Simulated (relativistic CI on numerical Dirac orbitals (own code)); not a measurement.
## One change at a time: Es³⁷⁺

Base calculation: Dirac-Coulomb-Breit CI, orbitals from a KLI potential per configuration, a model potential for QED, unscaled Slater integrals.

Configurations in the expansion (outside the closed core [Kr] 4d10): 4f14 5s2, 4f14 5s 5p, 4f14 5s 5d, 4f14 5s 5f, 4f14 5p 5d, 4f13 5s2 5p, 4f14 5s 5g, 4f13 5s2 5d, 4f14 5p2, 4f13 5p3, 4f13 5p2 5d, 4f14 5d2, 4f13 5p 5d2, 4f13 5d3, 4f14 5f2, 4f13 5p 5f2, 4f13 5d 5f2. Double excitations out of closed p, d and f shells are left out; levels of such configurations are missing from the list, as are those of other unlisted configurations, and high levels can miss mixing partners.

Variants: (1) valence Slater integrals scaled by 0.9; (2) Breit term removed. Shifts of the energy above 4f14 5s2 1S_0, in eV, for the lowest level and the first level of each name with at least 55 % of one term (blank where a level changes its place among those of its configuration and J or its character, or is not in the variant):

| Level | Base | Δ(1) | Δ(2) |
| --- | --- | --- | --- |
| 4f14 5s2 1S_0 | 0.000 | 0.000 | 0.000 |
| 4f14 5s 5p 3P°_0 | 73.967 | +0.377 | -0.919 |
| 4f14 5s 5p 3P°_1 | 79.991 | -0.153 | -0.898 |
| 4f14 5p2 3P_0 | 167.936 | -0.385 | -1.829 |
| 4f14 5s 5p 3P°_2 | 193.981 | +0.264 | +0.313 |
| 4f14 5s 5p 1P°_1 | 206.141 | -0.943 | +0.305 |
| 4f14 5p2 3P_1 | 282.241 | +0.087 | -0.607 |
| 4f14 5p2 1D_2 | 283.500 | +0.121 | -0.550 |
| 4f13 5s2 5p 3D_3 | 307.330 | +0.046 | -2.257 |
| 4f13 5s2 5p 3G_3 | 325.267 | +0.024 | -1.659 |
| 4f14 5s 5d 3D_1 | 327.255 | +0.007 | +0.668 |
| 4f14 5s 5d 3D_2 | 330.513 | -0.285 | +0.579 |
| 4f14 5s 5d 3D_3 | 349.134 | -0.019 | +1.026 |
| 4f14 5s 5d 1D_2 | 354.753 | -0.634 | +0.964 |
| 4f14 5p2 3P_2 | 404.319 | -0.317 | +0.630 |
| 4f14 5p 5d 3F°_2 | 405.655 | +0.483 | -0.245 |
| 4f14 5p2 1S_0 | 409.824 | -0.710 | +0.606 |
| 4f13 5s2 5p 3G_5 | 427.154 | +0.073 | -0.958 |
| 4f13 5s2 5p 3F_4 | 430.728 | -0.281 | -1.002 |
| 4f13 5s2 5p 3D_1 | 443.702 | +0.211 | -0.509 |
| 4f14 5s 5f 3F°_3 | 506.044 | +0.186 | +1.312 |
| 4f14 5s 5f 3F°_2 | 507.118 | -0.102 | +1.318 |

At this charge energies of transitions that change n are usually good to better than 1 %, and those within a shell (Δn = 0) to a few per cent.

Ionisation energy from the two ground configurations alone: base 1481.64 eV; Breit term removed 1483.26 eV. The NIST ASD value (theoretical) is 1480 eV.

LS names give the leading component of a level, which can be under half, so a name can repeat, a term be missing and a line seem to break the LS rules.

Timing: 3 timed runs behind this needed 3.8 to 4.7 s of wall time each, on one thread of Arm Neoverse N1. The hosts were shared with other jobs.
